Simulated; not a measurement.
Values are calculated unless marked as measured or tabulated.
Shift of the 1s eigenvalue on ionisation to the NIST ground configuration of the next ion, ion minus parent (eV) across the periodic table, ions of charge +2 in their NIST ground configurations, period by period with the f blocks last; some elements are not shown. Level of theory: Dirac Kohn-Sham, PBE, spin-unpolarised, spherical densities, finite nucleus; open shells fill j = l - 1/2 first; Fermi nuclear charge, rms radius of each element as measured or else 0.836 A^(1/3) + 0.57 fm (a radial shooting solver on a logarithmic mesh with Libxc functionals).

Be -53.64  B -20.21  C -23.34  N -26.98  O -29.08  F -31.08  Ne -33.07
Mg -36.95  Al -14.47  Si -15.78  P -15.64  S -16.77  Cl -17.83  Ar -18.92
K -20.01  Ca -21.09  Sc -16.83  Ti -17.28  V -17.79  Cr -18.31  Mn -18.80  Fe -19.34  Co -19.88  Ni -20.41  Cu -20.95  Zn -21.48  Ga -13.59  Ge -14.41  As -13.56  Se -14.24  Br -14.72  Kr -15.38
Rb -16.04  Sr -16.70  Zr -13.17  Nb -13.68  Mo -14.19  Tc -14.61  Ru -15.13  Rh -15.65  Pd -16.17  Ag -16.68  Cd -17.19  In -11.78  Sn -12.32  Sb -11.53  Te -12.00  I -12.11  Xe -12.57
Cs -13.02  Ba -13.48  Lu -9.44  Hf -12.40  Ta -12.77  W -13.16  Re -13.26  Os -13.65  Ir -14.04  Pt -14.43  Au -14.81  Hg -15.20  Tl -11.65  Pb -12.10  Bi -11.24  Po -11.62  At -11.05  Rn -11.40
Fr -11.75  Ra -12.10  Lr -9.41  Rf -9.77  Db -9.74  Sg -9.95  Bh -10.16  Hs -12.37
La -10.72  Ce -17.05  Pr -17.13  Nd -17.24  Pm -17.38  Sm -17.54  Eu -17.55  Gd -11.41  Tb -17.85  Dy -18.00  Ho -18.14  Er -18.27  Tm -18.41  Yb -18.53
Ac -7.85  Th -9.54  Pa -9.64  U -13.69  Np -14.01  Pu -14.33  Am -14.39  Cm -14.68  Bk -14.97  Cf -15.26  Es -15.53  Fm -15.80  Md -16.07  No -16.32

Cost: 206 timed runs behind this took 0.02 to 4.7 s of wall time each (median 0.11 s), on one thread (processor not recorded).
